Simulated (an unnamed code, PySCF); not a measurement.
In(F)2(Cl)(SH2) (ClF₂H₂InS), SMILES S.[F][In]([F])[Cl] (of its parts, which are bonded in the computed structure), neutral, multiplicity 1.

Coordinates come from a PBE-D3(BJ)/def2-SVP optimisation. The def2 effective core potentials stand for the cores of In; spin–orbit coupling is left out.

Vertical ionisation energy (IE) and electron affinity (EA) in eV. Rows of orbital energies are one-electron estimates. Where ΔSCF, EOM or ADC give a negative EA the extra electron is unbound and the value depends on the basis.

| level | IE | EA |
|---|---|---|
| −ε(HOMO), −ε(LUMO), CAM-B3LYP/def2-TZVP (PySCF) | 10.69 | 1.68 |
| −ε(HOMO), −ε(LUMO), PBE/def2-TZVP (PySCF) | 7.86 | 3.52 |
| ΔSCF, CAM-B3LYP/def2-SVPD (unnamed code), final states of multiplicity 2 and 2 | 11.73 | 1.13 |
| ΔSCF, PBE/def2-SVPD (unnamed code), final states of multiplicity 2 and 2 | 10.81 | 1.18 |

Task: What vertical singlet–triplet gap does ΔSCF give with CAM-B3LYP/def2-SVPD (unnamed code) and with PBE/def2-SVPD (unnamed code)? (Estimate from the structure and the level; the computed values follow.)

Result: 5.28 and 4.42 eV (triplet above singlet where positive).
